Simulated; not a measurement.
Born–Oppenheimer molecular dynamics of BBrH4O (7 atoms, charge 0, multiplicity 1). It starts at the highest image of a converged band. Of that band: The profile has 2 maxima (images 2, 5) with wells between them (image 3): this band takes more than one step, which may be the mechanism or a detour left from its start path. A vibrational analysis at the climbing image gives one clearly imaginary mode, 907i cm⁻¹: a first-order saddle point.

Level of theory: RKS PBE0/def2-SVP.

```yaml
ensemble: NVE (velocity Verlet)
time_step: 0.5 fs
steps_asked: 200
starting_velocities_drawn_for: 100 K
seed: 10264
```

Frames 0.5 fs apart, positions in Å, forces in eV/Å.

Velocities at 35 fs (Å/ps):

```
B -0.40 2.38 -1.99
H 10.47 -29.21 -5.61
O 0.92 -6.25 -0.80
H -13.81 52.69 4.95
H 3.18 20.12 10.82
Br -0.18 0.35 0.23
H 3.87 2.37 5.99
```

```xyz
7
Properties=species:S:1:pos:R:3:forces:R:3 time_fs=35 energy_less_start_eV=-0.214 T=431
B 0.100 -0.320 -0.077 -0.87 -0.31 -0.76
H 0.066 -0.638 1.116 0.39 0.32 -0.27
O 1.151 -0.658 -0.881 -0.83 0.85 1.42
H 1.742 -0.725 -0.132 1.59 -0.90 -0.30
H -0.845 0.228 -0.569 -0.26 0.04 -0.13
Br -0.112 3.096 1.631 0.20 -0.48 -0.01
H 0.387 1.741 1.654 -0.22 0.48 0.05
7
Properties=species:S:1:pos:R:3:forces:R:3 time_fs=35.5 energy_less_start_eV=-0.177 T=374
B 0.099 -0.318 -0.078 -0.87 -0.40 -0.73
H 0.071 -0.653 1.113 0.37 0.37 -0.29
O 1.151 -0.661 -0.882 -0.98 0.93 1.25
H 1.737 -0.700 -0.130 1.76 -0.94 -0.15
H -0.844 0.238 -0.564 -0.25 0.03 -0.13
Br -0.112 3.096 1.631 0.20 -0.46 -0.01
H 0.389 1.743 1.657 -0.22 0.46 0.06
7
Properties=species:S:1:pos:R:3:forces:R:3 time_fs=36 energy_less_start_eV=-0.150 T=332
B 0.099 -0.317 -0.079 -0.86 -0.47 -0.69
H 0.078 -0.666 1.109 0.33 0.42 -0.29
O 1.152 -0.664 -0.882 -1.00 0.99 1.19
H 1.736 -0.677 -0.128 1.78 -0.95 -0.13
H -0.843 0.248 -0.559 -0.23 0.01 -0.12
Br -0.112 3.096 1.631 0.18 -0.42 -0.01
H 0.390 1.746 1.660 -0.20 0.42 0.06
7
Properties=species:S:1:pos:R:3:forces:R:3 time_fs=36.5 energy_less_start_eV=-0.133 T=306
B 0.098 -0.316 -0.080 -0.82 -0.53 -0.65
H 0.085 -0.678 1.104 0.29 0.46 -0.29
O 1.152 -0.667 -0.882 -0.92 1.04 1.24
H 1.740 -0.656 -0.126 1.68 -0.96 -0.24
H -0.843 0.258 -0.554 -0.21 -0.01 -0.12
Br -0.112 3.096 1.632 0.16 -0.35 -0.01
H 0.390 1.750 1.663 -0.18 0.35 0.06
7
Properties=species:S:1:pos:R:3:forces:R:3 time_fs=37 energy_less_start_eV=-0.124 T=293
B 0.097 -0.316 -0.082 -0.77 -0.59 -0.61
H 0.093 -0.689 1.099 0.23 0.50 -0.26
O 1.152 -0.670 -0.881 -0.74 1.09 1.37
H 1.747 -0.637 -0.126 1.46 -0.96 -0.44
H -0.843 0.269 -0.550 -0.17 -0.04 -0.11
Br -0.112 3.096 1.632 0.12 -0.25 -0.01
H 0.391 1.754 1.667 -0.14 0.25 0.06
7
Properties=species:S:1:pos:R:3:forces:R:3 time_fs=37.5 energy_less_start_eV=-0.121 T=288
B 0.096 -0.315 -0.084 -0.70 -0.63 -0.57
H 0.102 -0.700 1.093 0.18 0.52 -0.23
O 1.152 -0.672 -0.881 -0.50 1.15 1.54
H 1.758 -0.621 -0.126 1.17 -0.97 -0.70
H -0.844 0.279 -0.546 -0.12 -0.08 -0.10
Br -0.112 3.097 1.632 0.08 -0.14 -0.01
H 0.391 1.760 1.670 -0.10 0.14 0.06
7
Properties=species:S:1:pos:R:3:forces:R:3 time_fs=38 energy_less_start_eV=-0.121 T=287
B 0.095 -0.314 -0.085 -0.62 -0.65 -0.52
H 0.111 -0.708 1.087 0.12 0.55 -0.18
O 1.151 -0.674 -0.880 -0.24 1.21 1.70
H 1.772 -0.608 -0.128 0.85 -0.99 -0.96
H -0.845 0.288 -0.542 -0.08 -0.12 -0.09
Br -0.112 3.097 1.632 0.03 -0.02 -0.02
H 0.390 1.765 1.674 -0.05 0.01 0.07
7
Properties=species:S:1:pos:R:3:forces:R:3 time_fs=38.5 energy_less_start_eV=-0.121 T=287
B 0.094 -0.314 -0.087 -0.53 -0.66 -0.48
H 0.120 -0.716 1.080 0.05 0.56 -0.12
O 1.151 -0.676 -0.879 0.01 1.28 1.81
H 1.788 -0.596 -0.132 0.52 -1.01 -1.18
H -0.846 0.298 -0.538 -0.03 -0.16 -0.08
Br -0.112 3.097 1.632 -0.01 0.11 -0.02
H 0.390 1.771 1.678 0.00 -0.12 0.07
7
Properties=species:S:1:pos:R:3:forces:R:3 time_fs=39 energy_less_start_eV=-0.123 T=290
B 0.092 -0.314 -0.089 -0.44 -0.66 -0.43
H 0.130 -0.722 1.073 -0.01 0.57 -0.05
O 1.151 -0.678 -0.878 0.23 1.34 1.85
H 1.805 -0.587 -0.139 0.22 -1.03 -1.34
H -0.848 0.307 -0.535 0.02 -0.21 -0.08
Br -0.112 3.097 1.632 -0.06 0.24 -0.03
H 0.389 1.776 1.682 0.04 -0.24 0.08
7
Properties=species:S:1:pos:R:3:forces:R:3 time_fs=39.5 energy_less_start_eV=-0.127 T=297
B 0.091 -0.313 -0.091 -0.34 -0.65 -0.38
H 0.139 -0.727 1.066 -0.08 0.57 0.03
O 1.151 -0.680 -0.876 0.40 1.38 1.80
H 1.822 -0.581 -0.149 -0.03 -1.04 -1.42
H -0.849 0.316 -0.531 0.06 -0.26 -0.08
Br -0.112 3.097 1.632 -0.11 0.35 -0.03
H 0.389 1.781 1.686 0.09 -0.36 0.08
7
Properties=species:S:1:pos:R:3:forces:R:3 time_fs=40 energy_less_start_eV=-0.135 T=309
B 0.089 -0.313 -0.094 -0.23 -0.63 -0.32
H 0.148 -0.730 1.059 -0.14 0.57 0.11
O 1.151 -0.681 -0.875 0.50 1.42 1.66
H 1.840 -0.576 -0.162 -0.21 -1.05 -1.42
H -0.850 0.324 -0.528 0.10 -0.30 -0.08
Br -0.112 3.097 1.632 -0.14 0.44 -0.04
H 0.389 1.785 1.691 0.12 -0.45 0.09
7
Properties=species:S:1:pos:R:3:forces:R:3 time_fs=40.5 energy_less_start_eV=-0.147 T=328
B 0.087 -0.314 -0.096 -0.12 -0.60 -0.26
H 0.157 -0.732 1.052 -0.19 0.56 0.19
O 1.150 -0.683 -0.873 0.53 1.43 1.44
H 1.857 -0.575 -0.179 -0.33 -1.04 -1.33
H -0.851 0.332 -0.525 0.13 -0.35 -0.09
Br -0.112 3.097 1.633 -0.17 0.51 -0.04
H 0.389 1.788 1.696 0.15 -0.51 0.09
```

Of the whole run (100 fs, mean temperature of the second half 548 K): The conserved energy stayed within 0.11 meV per atom of its start (net change -0.027 meV per atom), so the integration is sound. The kinetic energy rose, since the run started high on the potential surface and went downhill. It ends in pieces (BH3O + BrH), so much of that is their flight and rotation, not heat. A run of 0.1 ps of so small a system gives no equilibrium averages. The orbitals stay closed-shell, which can raise the energy where a bond breaks towards radicals; this wasn't checked here.

Time of the run: 5 min on 1 thread of Intel(R) Xeon(R) 6975P-C (Granite Rapids), with other jobs on the host, peak memory 0.18 GiB.
